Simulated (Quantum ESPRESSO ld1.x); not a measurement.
The numbers below are computed, except where a source is named.
Input (ld1.x (Quantum ESPRESSO 7.5)):

```
 &input
    zed=101.0,
    iswitch=1,
    rel=0,
    lsd=1,
    dft='PZ',
    config='[Rn] 5f12.75 6f0.25',
    verbosity='high',
    prefix='ld1',
    max_out_wfc=37,
    file_charge='ld1.rho',
 /
```

Output (excerpt):

```
     Program LD1 v.7.5 starts

     --------------------------- All-electron run ----------------------------

     atomic number is101.00
     dft =PZ   lsd =1 sic =0 latt =0  beta=0.20 tr2=1.0E-14
     Exchange-correlation= PZ
                           (   1   1   0   0   0   0   0)
     mesh =2029 r(mesh) = 100.37162 a.u. xmin = -7.00 dx = 0.00800
     1 Ry =  13.60569312 eV

     n l     nl                  e(Ry)          e(Ha)          e(eV)
     1 0     1S 1( 1.00)   -8958.878486264   -4479.439243132-121891.7514103
     2 0     2S 1( 1.00)   -1584.176773220    -792.088386610 -21553.8230290
     2 1     2P 1( 3.00)   -1537.971487737    -768.985743869 -20925.1680941
     3 0     3S 1( 1.00)    -411.889463985    -205.944731992  -5604.0416476
     3 1     3P 1( 3.00)    -388.726326934    -194.363163467  -5288.8911131
     4 0     4S 1( 1.00)    -109.265448644     -54.632724322  -1486.6321632
     4 1     4P 1( 3.00)     -98.205059261     -49.102529630  -1336.1478994
     3 2     3D 1( 5.00)    -345.299552555    -172.649776278  -4698.0397476
     5 0     5S 1( 1.00)     -24.558951895     -12.279475948   -334.1415629
     5 1     5P 1( 3.00)     -20.015203686     -10.007601843   -272.3207191
     4 2     4D 1( 5.00)     -77.441543394     -38.720771697  -1053.6458744
     6 0     6S 1( 1.00)      -4.090551037      -2.045275519    -55.6547821
     5 2     5D 1( 5.00)     -11.918022564      -5.959011282   -162.1529576
     4 3     4F 1( 7.00)     -48.355373338     -24.177686669   -657.9083705
     6 1     6P 1( 3.00)      -2.851169970      -1.425584985    -38.7921436
     5 3     5F 1( 7.00)      -2.306560820      -1.153280410    -31.3823587
     6 3     6F 1( 0.25)      -0.376865401      -0.188432701     -5.1275150
     1 0     1S 2( 1.00)   -8958.878491020   -4479.439245510-121891.7514750
     2 0     2S 2( 1.00)   -1584.174410405    -792.087205202 -21553.7908813
     2 1     2P 2( 3.00)   -1537.970050980    -768.985025490 -20925.1485460
     3 0     3S 2( 1.00)    -411.871336192    -205.935668096  -5603.7950064
     3 1     3P 2( 3.00)    -388.709348839    -194.354674419  -5288.6601143
     4 0     4S 2( 1.00)    -109.255139457     -54.627569728  -1486.4918996
     4 1     4P 2( 3.00)     -98.194437834     -49.097218917  -1336.0033876
     3 2     3D 2( 5.00)    -345.286304563    -172.643152281  -4697.8594995
     5 0     5S 2( 1.00)     -24.504608742     -12.252304371   -333.4021866
     5 1     5P 2( 3.00)     -19.959830853      -9.979915427   -271.5673334
     4 2     4D 2( 5.00)     -77.429983390     -38.714991695  -1053.4885925
     6 0     6S 2( 1.00)      -4.060466814      -2.030233407    -55.2454654
     5 2     5D 2( 5.00)     -11.861187451      -5.930593726   -161.3796765
     4 3     4F 2( 7.00)     -48.339824118     -24.169912059   -657.6968126
     6 1     6P 2( 3.00)      -2.827459527      -1.413729764    -38.4695466
     5 3     5F 2( 5.75)      -2.254252653      -1.127126326    -30.6706698
     6 3     6F 2( 0.00)      -0.358290437      -0.179145219     -4.8747897

     final scf error:  2.4E-15 reached in  35 iterations

     Etot =  -64047.856699 Ry,  -32023.928349 Ha, -871415.483427 eV
     Total magnetization:    1.50 Bohr mag.

     Ekin =   64031.868445 Ry,   32015.934222 Ha,  871197.952152 eV
     Encl = -151935.966036 Ry,  -75967.983018 Ha,-2067194.128233 eV
     Eh   =   24849.450882 Ry,   12424.725441 Ha,  338094.002980 eV
     Exc  =    -993.209990 Ry,    -496.604995 Ha,  -13513.310326 eV

     normalization and overlap integrals

     s(1S/1S) =  1.000000  <r> =   0.0150  <r2> =    0.0003  r(max) =   0.0100
     s(2S/2S) =  1.000000  <r> =   0.0624  <r2> =    0.0046  r(max) =   0.0536
     s(2P/2P) =  1.000000  <r> =   0.0526  <r2> =    0.0033  r(max) =   0.0415
     s(3S/3S) =  1.000000  <r> =   0.1543  <r2> =    0.0271  r(max) =   0.1444
     s(3P/3P) =  1.000000  <r> =   0.1459  <r2> =    0.0246  r(max) =   0.1344
     s(4S/4S) =  1.000000  <r> =   0.3240  <r2> =    0.1179  r(max) =   0.3113
     s(4P/4P) =  1.000000  <r> =   0.3218  <r2> =    0.1171  r(max) =   0.3063
     s(3D/3D) =  1.000000  <r> =   0.1259  <r2> =    0.0184  r(max) =   0.1049
     s(5S/5S) =  1.000000  <r> =   0.6520  <r2> =    0.4748  r(max) =   0.6243
     s(5P/5P) =  1.000000  <r> =   0.6742  <r2> =    0.5099  r(max) =   0.6344
     s(4D/4D) =  1.000000  <r> =   0.3147  <r2> =    0.1135  r(max) =   0.2920
     s(6S/6S) =  1.000000  <r> =   1.4886  <r2> =    2.4762  r(max) =   1.3457
     s(5D/5D) =  1.000000  <r> =   0.7335  <r2> =    0.6106  r(max) =   0.6709
     s(4F/4F) =  1.000000  <r> =   0.2955  <r2> =    0.1010  r(max) =   0.2429
     s(6P/6P) =  1.000000  <r> =   1.6755  <r2> =    3.1585  r(max) =   1.4694
     s(5F/5F) =  1.000000  <r> =   0.9850  <r2> =    1.1686  r(max) =   0.7748
     s(6F/6F) =  1.000000  <r> =   6.6988  <r2> =   50.2066  r(max) =   6.0550
     s(1S/1S) =  1.000000  <r> =   0.0150  <r2> =    0.0003  r(max) =   0.0100
     s(2S/2S) =  1.000000  <r> =   0.0624  <r2> =    0.0046  r(max) =   0.0536
     s(2P/2P) =  1.000000  <r> =   0.0526  <r2> =    0.0033  r(max) =   0.0415
     s(3S/3S) =  1.000000  <r> =   0.1543  <r2> =    0.0271  r(max) =   0.1444
     s(3P/3P) =  1.000000  <r> =   0.1459  <r2> =    0.0246  r(max) =   0.1344
     s(4S/4S) =  1.000000  <r> =   0.3240  <r2> =    0.1179  r(max) =   0.3113
     s(4P/4P) =  1.000000  <r> =   0.3218  <r2> =    0.1171  r(max) =   0.3063
     s(3D/3D) =  1.000000  <r> =   0.1259  <r2> =    0.0184  r(max) =   0.1049
     s(5S/5S) =  1.000000  <r> =   0.6519  <r2> =    0.4746  r(max) =   0.6243
     s(5P/5P) =  1.000000  <r> =   0.6741  <r2> =    0.5097  r(max) =   0.6344
     s(4D/4D) =  1.000000  <r> =   0.3147  <r2> =    0.1135  r(max) =   0.2920
     s(6S/6S) =  1.000000  <r> =   1.4923  <r2> =    2.4889  r(max) =   1.3457
     s(5D/5D) =  1.000000  <r> =   0.7334  <r2> =    0.6105  r(max) =   0.6709
     s(4F/4F) =  1.000000  <r> =   0.2954  <r2> =    0.1009  r(max) =   0.2429
     s(6P/6P) =  1.000000  <r> =   1.6809  <r2> =    3.1791  r(max) =   1.4694
     s(5F/5F) =  1.000000  <r> =   0.9884  <r2> =    1.1787  r(max) =   0.7748
     s(6F/6F) =  1.000000  <r> =   6.8052  <r2> =   52.0691  r(max) =   6.1036

     ------------------------ End of All-electron run ------------------------
```

Run on one thread of a shared host, so times are rough (Intel(R) Xeon(R) Processor @ 2.60GHz): 0.72 s of CPU time, 0.75 s wall, 35 iterations on 2029 mesh points.
